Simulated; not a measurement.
Stepwise reaction of `C#C[Si](F)(F)F` with hydrogen, as a gas-phase model of exchange steps in deposition or etching. ΔE in kJ/mol; ΔG adds harmonic PBE0-D4 terms to CCSD(T)/CBS, at 1 bar.

Computed with an electronic-structure code on PBE0-D4/def2-TZVP structures; ΔE is electronic, products minus reactants. CCSD(T)/CBS is the MP2 limit (def2-TZVPP, def2-QZVPP) plus CCSD(T) − MP2 in def2-TZVPP, frozen cores. This one scheme is used for every species. Functionals use def2-TZVPP. B3LYP here is the variant with VWN-RPA as its local correlation; programs differ in this.

| step | reaction | PBE-D4 | B3LYP-D4 | ωB97M-V | CCSD(T)/CBS | ΔG(400 K) |
| --- | --- | --- | --- | --- | --- | --- |
| 2 | `C#C[SiH](F)F` + H₂ → `C#C[SiH2]F` + H–F | 127.0 | 135.1 | 135.7 | 132.6 | 132.8 |
| 3 | `C#C[SiH2]F` + H₂ → `C#C[SiH3]` + H–F | 105.2 | 114.8 | 114.5 | 111.9 | 115.6 |

**Question.** Give the row of step 1, `C#C[Si](F)(F)F` + H₂ → `C#C[SiH](F)F` + H–F. (Estimate.)

**Answer.** The program gave:
```csv
step,reaction,PBE-D4,B3LYP-D4,ωB97M-V,CCSD(T)/CBS,ΔG(400 K)
1,`C#C[Si](F)(F)F` + H₂ → `C#C[SiH](F)F` + H–F,127.7,135.6,136.9,133.9,130.5
```

**Question.** By hand: ΔE of the 3 steps together at CCSD(T)/CBS.

**Answer.** (133.9) + (132.6) + (111.9) = 378.4 kJ/mol, or 126.1 kJ/mol a step.

In ΔE step 3 is the lowest and step 1 the highest. All are uphill at CCSD(T)/CBS. ΔG lies between 115.6 and 132.8 kJ/mol a step. PBE-D4 differs from CCSD(T)/CBS by -6.7 to -5.6 kJ/mol a step. Isolated molecules leave out the surface, adducts and barriers. Largest T1 diagnostic: 0.013.

Wall times of runs on species here (2 to 7 atoms): CCSD(T)/def2-QZVPP single point (3 runs), 0.15 to 8.5 s each on 2 threads, plus one NVIDIA H100 GPU for one of the runs; PBE0-D4/def2-TZVP vibrational analysis (6 runs), 0.15 s to 4.4 min each on 2 to 4 threads. The processor was Arm Neoverse V1 (where recorded). Some hosts and some GPUs were shared, so the times are rough. The program was a development build.
